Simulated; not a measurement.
Species: the terbium ion Tb10+. Configuration: [Kr] 4d10 4f6 5s2 5p1.

Method: Dirac Kohn-Sham, PBE, spin-unpolarised, spherical densities, point nucleus; open shells are shared between the two j in proportion to 2j + 1; computed with a radial shooting solver on a logarithmic mesh with Libxc functionals.

Energy parts (Ry):
total: -23380.5067
kinetic: 25580.4305
electron-nucleus: -56843.8969
Hartree: 8384.8013
exchange-correlation: -501.8415

Orbitals (lengths in bohr, moments of r in powers of bohr; r(90%) holds 90 % of the orbital's charge):
| orbital | occ. | eigenvalue (Ry) | <r^2> | r(90%) | <1/r> |
|---|---|---|---|---|---|
| 1s1/2 | 2 | -3820.886 | 0.0006315 | 0.0389 | 73.13 |
| 2s1/2 | 2 | -644.0257 | 0.009827 | 0.142 | 17.48 |
| 2p1/2 | 2 | -612.6219 | 0.007124 | 0.125 | 17.45 |
| 2p3/2 | 4 | -557.7441 | 0.008355 | 0.134 | 15.35 |
| 3s1/2 | 2 | -153.1125 | 0.06534 | 0.351 | 6.379 |
| 3p1/2 | 2 | -139.4697 | 0.06077 | 0.343 | 6.294 |
| 3p3/2 | 4 | -128.1376 | 0.06777 | 0.362 | 5.761 |
| 3d3/2 | 4 | -104.6557 | 0.05391 | 0.334 | 5.640 |
| 3d5/2 | 6 | -102.1841 | 0.05586 | 0.339 | 5.508 |
| 4s1/2 | 2 | -40.61237 | 0.3266 | 0.772 | 2.683 |
| 4p1/2 | 2 | -35.24536 | 0.3415 | 0.796 | 2.579 |
| 4p3/2 | 4 | -32.67239 | 0.3778 | 0.837 | 2.400 |
| 4d3/2 | 4 | -23.80459 | 0.4215 | 0.902 | 2.196 |
| 4d5/2 | 6 | -23.32904 | 0.4347 | 0.916 | 2.153 |
| 4f5/2 | 2.57143 | -12.61865 | 0.5847 | 1.12 | 1.763 |
| 4f7/2 | 3.42857 | -12.54058 | 0.5932 | 1.13 | 1.749 |
| 5s1/2 | 2 | -14.44125 | 1.508 | 1.64 | 1.165 |
| 5p1/2 | 0.333333 | -12.65321 | 1.704 | 1.75 | 1.088 |
| 5p3/2 | 0.666667 | -12.10123 | 1.850 | 1.82 | 1.033 |
| 5d3/2 | 0 | -9.33342 | 2.425 | 2.10 | 0.8938 |
| 5d5/2 | 0 | -9.24053 | 2.476 | 2.12 | 0.8831 |
| 6s1/2 | 0 | -7.42505 | 4.965 | 2.92 | 0.6400 |

The highest occupied level is 5p3/2 at -164.65 eV. Summed over all electrons, <r^2> = 16.64 bohr^2, which gives a Langevin (diamagnetic) susceptibility term of -13.2 x 10^-6 cm^3/mol. The density falls to 0.001 e/bohr^3 at r = 2.41 bohr.

Time and hardware: the run behind this needed 0.19 s on one thread (processor not recorded).
